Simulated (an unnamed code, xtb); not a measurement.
**Isomers of C4H7BCl2O in order of energy**

5 gas-phase structures of C4H7BCl2O, from a drawn sample of its isomers (lower ones may exist). Each was relaxed with GFN2-xTB; where two conformers were screened, the lower at r2SCAN-D4/def2-SVP is listed:

A. `ClB(Cl)[C@@H]1CCOC1`, a singlet
B. `CO[C@@H]1C[C@@H]1B(Cl)Cl`, a singlet
C. `C[C@]1(B(Cl)Cl)CCO1`, a singlet
D. `CO/C(C)=C\B(Cl)Cl`, a singlet
E. `CC(=O)[C@H](C)B(Cl)Cl`, a singlet

Make a reasoned guess at their ranking by r2SCAN-D4/def2-SVP single-point energy.

Calculated order at r2SCAN-D4/def2-SVP: E (0.000), A (0.506), D (0.692), B (1.224), C (1.294) eV.

Energies above the lowest of each column, in eV; the last columns are at B3LYP-D3(BJ)/def2-SVP geometries and were run for some of them only (a dash: not run or not comparable):

| structure | GFN2-xTB | HF/STO-3G | r2SCAN-D4/def2-SVP | B3LYP-D3(BJ)/def2-SVP | CCSD(T)/def2-SVP + ΔMP2/def2-TZVPP |
| --- | --- | --- | --- | --- | --- |
| E | 0.211 | 1.028 | 0.000 | 0.000 | 0.000 |
| A | 0.000 | 0.000 | 0.506 | 0.546 | 0.442 |
| D | 0.448 | 1.341 | 0.692 | 0.696 | 0.778 |
| B | 0.714 | 1.620 | 1.224 | – | – |
| C | 0.707 | 0.952 | 1.294 | – | – |

CCSD(T)/def2-SVP + ΔMP2/def2-TZVPP puts E lowest of those it was run on; GFN2-xTB picks A, HF/STO-3G picks A. Flexible structures stand in one conformer each, not always the lowest. Frequencies (GFN2-xTB) were run for A, D, E alone. The ΔMP2 step shifts differences by up to 0.168 eV, which makes them less sure. ΔMP2 is the change of the MP2 energy from the smaller to the larger basis.

Over these structures GFN2-xTB departs from r2SCAN-D4/def2-SVP by 0.248 eV on average once a common shift is removed. The r2SCAN-D4/def2-SVP energy: about 2.6 s on a shared host (unnamed code).

Hardware used for the timed runs behind this: 4 threads of Arm Neoverse V1. The machines were shared, and the unnamed code was a development build.
